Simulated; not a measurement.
Reactions of BClGaH$_{3}$O (`O[B](Cl)[GaH2]`).

Gas-phase electronic energies from the program, PBE0-D4/def2-TZVP geometries. CCSD(T)/CBS adds triple-zeta CCSD(T) − MP2 to the extrapolated MP2 energy (def2 sets, frozen cores). This one scheme is used for every species. Elements past krypton have def2 core potentials. For Ga, I outer-core shells are correlated without core-valence functions, which leaves a few kJ/mol of doubt a bond. Scalar relativity is left out up to krypton. Each species was taken in one conformer, which may not be the lowest.

(1) Order these by ΔE at CCSD(T)/CBS, lowest first. (Estimate.)
A. `O[B](Cl)[GaH2]` + `N[SiH2]F` → `[F][GaH2]` + `N[SiH2]B(O)Cl`
B. `O[B](Cl)[GaH2]` + `B1CN1` → `[GaH2][N]1BC1` + `OBCl`
C. `O[B](Cl)[GaH2]` + `[AlH2][O]C[SiH3]` → `[AlH2][O][GaH2]` + `OB(Cl)C[SiH3]`
D. `O[B](Cl)[GaH2]` + `CO[SiH](N)O` → `CO[SiH](O)[GaH2]` + `NB(O)Cl`
E. `O[B](Cl)[GaH2]` + `C1=CC1` → `Cl[BH][GaH2]` + `OC1=CC1`
F. `O[B](Cl)[GaH2]` + `[CH3][Al]([F])[CH2]F` → `FC[B](Cl)[GaH2]` + `[CH3][Al]([OH])[F]`
G. `O[B](Cl)[GaH2]` + HI → `[GaH2][I]` + `OBCl`
H. `O[B](Cl)[GaH2]` + CH₃SH → `OB(S)Cl` + `[CH3][GaH2]`

Largest T1 diagnostic: 0.015, for `[AlH2][O][GaH2]`.

Answers

(1) C (-233.8 kJ/mol), G (-158.0 kJ/mol), H (-119.4 kJ/mol), B (-85.6 kJ/mol), D (-46.4 kJ/mol), F (-32.3 kJ/mol), A (+72.1 kJ/mol), E (+212.3 kJ/mol).

Wall-clock times of runs on species here: PBE0-D4/def2-TZVP vibrational analysis (22 runs), 3.6 s to 5.1 min each. They ran on 2 to 4 threads of various AMD EPYC, Arm Neoverse and Intel Xeon processors (where recorded), plus one NVIDIA H100 GPU for one of the runs. Some shared hosts and GPUs; development build.
